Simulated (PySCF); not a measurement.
Ligands exchanged one at a time, In OCH3-C2H5. Gas-phase values, no solvent. One relaxed conformer stands for each flexible species; it need not be the lowest. Strings in code marks are SMILES.

The numbers are results of TPSSh-D3(BJ)/def2-TZVP // CAM-B3LYP-D3(BJ)/def2-SVP run with PySCF, not measurements. All candidates: neutral, multiplicity 1. Excitations are Tamm–Dancoff values on a coarser integration grid. The basis has no diffuse functions, so Rydberg states are missing or too high.

| Property | Result |
|---|---|
| HOMO | -6.27 eV |
| LUMO | -1.33 eV |
| S1 excitation (TDA) | 4.40 eV |

Question: Which member has these values?
(A) `C[CH2][In]([O]C)[O]C`
(B) `C[O][In]([O]C)[O]C`
(C) `C[CH2][In]([CH2]C)[CH2]C`
(D) `C[CH2][In]([CH2]C)[O]C`

Answer: A, `C[CH2][In]([O]C)[O]C`. The others give `C[O][In]([O]C)[O]C`: -6.77 eV, -2.26 eV, 3.94 eV; `C[CH2][In]([CH2]C)[O]C`: -6.01 eV, -1.11 eV, 4.40 eV; `C[CH2][In]([CH2]C)[CH2]C`: -5.82 eV, -1.17 eV, 4.14 eV
